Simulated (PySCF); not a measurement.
# Rn⁴⁷⁺ (radon, charge +47) across methods

[Kr] 4d3, high-spin 4F determinant. All numbers are calculated (PySCF 2.14, no relativity, point nucleus, in an even-tempered Gaussian basis (17 s from 5.6 bohr⁻², ratio 2.5; 12 p from 7.3 bohr⁻², ratio 2.5; 8 d from 7.3 bohr⁻², ratio 2.5; 4 f from 32 bohr⁻², ratio 2.7; 3 g from 47 bohr⁻², ratio 2.7)).

```
method   E (hartree)  mean ε 4p α (eV)  mean ε 4p β (eV)  mean ε 4d α (eV)  Σ⟨r²⟩ (bohr²)   ⟨S²⟩
   UHF  -20338.34332           -2712.2           -2687.8           -2510.9          2.161  3.750
   PBE     -20339.55           -2667.4           -2657.5           -2477.7          2.158  3.750
r2SCAN     -20340.18           -2672.3           -2659.8           -2479.8          2.161  3.750
 B97-3     -20339.61           -2679.9           -2666.7           -2487.2          2.159  3.750
   LDA     -20329.65           -2666.6           -2657.5           -2477.0          2.159  3.750
revPBE     -20340.00           -2667.5           -2657.5           -2477.8          2.158  3.750
```

Q: Estimate the same row for PBE0.

A: E (hartree) = -20339.82; mean ε 4p α (eV) = -2679.1; mean ε 4p β (eV) = -2665.7; mean ε 4d α (eV) = -2486.5; Σ⟨r²⟩ (bohr²) = 2.159; ⟨S²⟩ = 3.750.

A non-relativistic calculation at this Z misses sizeable relativistic shifts. Spin-orbit coupling is strong in this species (close to jj coupling), so the high-spin LS determinant is a model state, not a physical level.
